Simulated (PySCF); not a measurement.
Telling isomers of C5H3FN2O apart by NMR

Relativity neglected, averaged over atoms made equivalent by symmetry, fast rotation or ring inversion, no solvent, one conformer. B3LYP/pcJ-1 coupling constants (spin–dipole term left out of most H,H and C,H couplings); GFN2-xTB geometry; shieldings: GIAO PBE0/pcSseg-1; PySCF.

Chemical shifts δ = σref − σ; TMS for ¹H (σ = 31.72 ppm), ¹³C (σ = 186.93 ppm), all at this level. Multiplet labels drop J under 1 Hz and among equivalent protons, and merge close values. Unscaled 3J(H,H) run several per cent high. Splittings of carbon signals by F and P are missing where no couplings were computed. Where no couplings were computed, multiplicities follow the n + 1 count of equivalent neighbours, and m marks all less simple cases (inequivalent or close neighbours, rings, F or P nearby). One-bond C–F couplings are unscaled and too large by tens of Hz. Shifts are as computed. Against solution values, carbons near 30 ppm lie about +3 ppm off and those near 130 ppm about +5 ppm. Of 1211 compounds with measured shifts, 218 miss one by over three times the rms of a fit or turn the order of signals round; such compounds aren't used in these exercises.

(1) Tabulate the signals of `O=Cc1cc(F)cnn1`, `CO/C(C#N)=C(/F)C#N`, `O=Cc1ccnnc1F` and their relative energies.

(2) What is the quickest way to tell CO/C(C#N)=C(/F)C#N from O=Cc1ccnnc1F?

(3) What is the quickest way to tell O=Cc1cc(F)cnn1 from CO/C(C#N)=C(/F)C#N?

(4) What is the quickest way to tell O=Cc1cc(F)cnn1 from O=Cc1ccnnc1F?

Answers

(1) 
| SMILES | carbon types | δC | δH | E rel. (kcal/mol) |
| --- | --- | --- | --- | --- |
| O=Cc1cc(F)cnn1 | 2×C 3×CH | 199.7, 172.8, 160.5, 147.7, 117.2 | 10.71 (d, 1H), 9.68 (dd, 1H), 8.00 (dd, 1H) | 1.4 |
| CO/C(C#N)=C(/F)C#N | 4×C 1×CH3 | 144.5, 143.2, 114.6, 113.8, 59.8 | 4.14 (s, 3H) | 27.9 |
| O=Cc1ccnnc1F | 2×C 3×CH | 193.5, 172.8, 157.0, 128.1, 120.7 | 10.72 (m, 1H), 9.97 (d, 1H), 7.95 (m, 1H) | 0.0 |

Energies are electronic energies at PBE0/pcSseg-1 on these geometries, without zero-point or thermal terms, each for the one conformer computed, which needn't be the lowest.

(2) Both give the same number of carbon signals, but DEPT or the intensities differ. The first has a methyl carbon bonded to O (CH3) at 59.8 ppm, the second an aldehyde carbonyl carbon (CH) at 193.5 ppm. Their most deshielded carbons lie at 144.5 and 193.5 ppm. In the proton spectra the most deshielded non-exchanging signals are 4.14 (s, 3H) and 10.72 (m, 1H).

(3) Both give the same number of carbon signals, but DEPT or the intensities differ. The first has an aldehyde carbonyl carbon (CH) at 199.7 ppm, the second a methyl carbon bonded to O (CH3) at 59.8 ppm. Their most deshielded carbons lie at 199.7 and 144.5 ppm. In the proton spectra the most deshielded non-exchanging signals are 10.71 (d, J = 3.7 Hz, 1H) and 4.14 (s, 3H).

(4) Both give the same number of carbon signals, with the same numbers of each carbon type, so the positions decide. The first has a substituted aromatic carbon next to a ring nitrogen (C) at 160.5 ppm, the second a substituted aromatic carbon (C) at 120.7 ppm. Their most deshielded carbons lie at 199.7 and 193.5 ppm.

Wall times with 12 atoms in the input: PBE0/pcSseg-1 NMR shielding (3 runs), 26 to 51 s each; B3LYP/pcJ-1 indirect spin-spin coupling, 1.8 min. They ran on one thread of various Arm Neoverse and Intel Xeon processors (where recorded). Each time covers all that its run computed. Some hosts were shared with other jobs, which can slow a run.
